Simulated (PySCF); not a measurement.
## Isomers of C6H4F2: computed energies against enthalpies of formation

**Measured values to compare with.**

From CRC Handbook of Chemistry and Physics, for the gas at 298.15 K: enthalpy of formation of `Fc1cccc(F)c1` (metadifluorobenzene) -309.2 kJ/mol; enthalpy of formation of `Fc1ccc(F)cc1` -306.7 kJ/mol; enthalpy of formation of `Fc1ccccc1F` -293.8 kJ/mol.

The results are set against them at the end.

Differences of these values give the isomerisation enthalpies. Geometries: PBE0-D3(BJ)/def2-TZVP; runs in PySCF, gas phase, with a dispersion term only where the level names one. Total electronic energies (Eh):

```csv
SMILES,PBE0-D3(BJ)/def2-TZVP,B97-2/pcSseg-2,KT3/pcSseg-2,PBE0/pcSseg-2
Fc1cccc(F)c1,-430.44111,-430.74848,-437.05528,-430.42901
Fc1ccc(F)cc1,-430.43984,-430.74728,-437.05406,-430.42777
Fc1ccccc1F,-430.43497,-430.74242,-437.04940,-430.42290
```

Zero-point and thermal terms are left out, so the computed numbers are electronic energies.

## Comparison

Relative to `Fc1cccc(F)c1`, the lowest by measurement, in kJ/mol (measured: enthalpies at 298.15 K; computed: electronic energies):

| SMILES | measured | PBE0-D3(BJ)/def2-TZVP | B97-2/pcSseg-2 | KT3/pcSseg-2 | PBE0/pcSseg-2 |
| --- | --- | --- | --- | --- | --- |
| Fc1cccc(F)c1 | 0.0 | 0.0 | 0.0 | 0.0 | 0.0 |
| Fc1ccc(F)cc1 | 2.5 | 3.3 | 3.1 | 3.2 | 3.3 |
| Fc1ccccc1F | 15.4 | 16.1 | 15.9 | 15.5 | 16.0 |

Measured values: -309.2 kJ/mol (298.15 K; CRC Handbook of Chemistry and Physics) for the first row; the others come from the same table. Mean unsigned miss over the other isomers: KT3/pcSseg-2 0.4, B97-2/pcSseg-2 0.6, PBE0/pcSseg-2 0.7, PBE0-D3(BJ)/def2-TZVP 0.8 kJ/mol. The two lowest measured values lie only 2.5 kJ/mol apart, so their order may not be settled by the table. Where a level misses, the cause wasn't examined.

Wall time of the runs with 12 atoms in the input: B97-2/pcSseg-2 NMR shielding (3 runs), 45 to 47 s each; PBE0/pcSseg-2 NMR shielding (3 runs), 47 to 69 s each; KT3/pcSseg-2 NMR shielding (3 runs), 54 to 66 s each; PBE0-D3(BJ)/def2-TZVP geometry optimisation (3 runs), 3.5 to 3.8 min each. They ran on 2 threads of various AMD EPYC and Intel Xeon processors. This isn't a like-for-like benchmark. The hosts were shared, so the times are rough.
